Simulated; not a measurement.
The numbers below are computed, except where a source is named.
Species: Ds. Configuration: [Rn] 5f14 6d9 7s1 (a chosen configuration; the ground configuration is not known). Code: a radial shooting solver on a logarithmic mesh with Libxc functionals. Model: Dirac Kohn-Sham, BLYP, spin-unpolarised, spherical densities, finite nucleus; open shells fill j = l - 1/2 first; Fermi nuclear charge, rms radius 6.05 fm (estimated from 0.836 A^(1/3) + 0.57 fm).

Radial electron density D(r) = 4 pi r^2 rho(r):

```
   r/bohr * D(r) (the largest magnitude, 223, reaches the edge; | marks zero)
 0.002728 |                                     *
 0.003787 |                                           *
 0.005257 |                                               *
 0.007239 |                                              *
  0.01005 |                                          *
  0.01395 |                                        *
  0.01921 |                                            *
  0.02667 |                                                    *
  0.03702 |                                                    *
  0.05099 |                                             *
  0.07078 |                                                 *
  0.09747 |                                                      *
   0.1353 |                                        *
   0.1878 |                                        *
   0.2587 |                                      *
   0.3591 |                   *
   0.4985 |                 *
   0.6865 |            *
   0.9529 |      *
    1.323 |   *
    1.822 | *
    2.529 |*
    3.483 *
    4.835 *
    6.711 *
    9.242 *
```

D(r) has 5 maxima, at r = 0.00588, 0.0318, 0.0914, 0.217, 0.502 bohr, and minima at 0.0138, 0.0557, 0.158, 0.428 bohr, inside which lie 2.23, 10.56, 30.23, 63.50 electrons.

The calculation behind this took 0.21 s on one thread (processor not recorded).
